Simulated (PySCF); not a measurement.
# One molecule, a ladder of functionals, a line

Molecule: `InChI=1S/C4H8BF/c1-5(2)3-4-6/h3-4H,1-2H3/b4-3-`.

Atoms are numbered as in `[CH3:1][B:2]([CH3:3])/[CH:4]=[CH:5]\[F:6]`. Each H is labelled by its parent atom.

GIAO shieldings (ppm, equivalent atoms averaged) in PySCF on the PBE0-D3(BJ)/def2-SVP geometry, basis pcSseg-1, gas phase, non-relativistic:

```csv
functional,exact exchange (%),σ(C1/C3),σ(B2),σ(F6)
BLYP,0,158.4,17.5,209.5
BP86,0,162.3,21.6,211.4
PBE,0,162.5,20.4,207.6
B3LYP,20,162.9,21.8,236.0
mPW1PW91,25,167.0,26.1,241.1
BHandHLYP,50,168.6,28.5,268.3
HF,100,176.8,42.4,307.2
```

Question: Fit each shielding as a line in the percentage of exact exchange.

Answer: σ(C1/C3) = 161.1 + 0.16 x (rms 1.5 ppm); σ(B2) = 19.3 + 0.22 x (rms 1.7 ppm); σ(F6) = 212.4 + 0.99 x (rms 4.2 ppm). The functionals also differ in their semilocal parts, which the line can't hold; Hartree–Fock has no correlation at all.

Question: What does the line predict for PBE0 (25 %), and what does the run give?

Answer: σ(C1/C3): 165.1 predicted, 167.8 computed; σ(B2): 24.8 predicted, 25.8 computed; σ(F6): 237.2 predicted, 239.9 computed ppm.

Time and hardware: 8 timed runs behind this (inputs of 14 atoms) took 9.9 to 28 s of wall time each (median 16 s), on one thread of Arm Neoverse N1 or Intel Xeon Platinum 8488C. For example: BHandHLYP/pcSseg-1 NMR shielding, 9.9 s; BP86/pcSseg-1 NMR shielding, 28 s. Each time covers all that its run computed. The hosts were shared, so the times are rough.
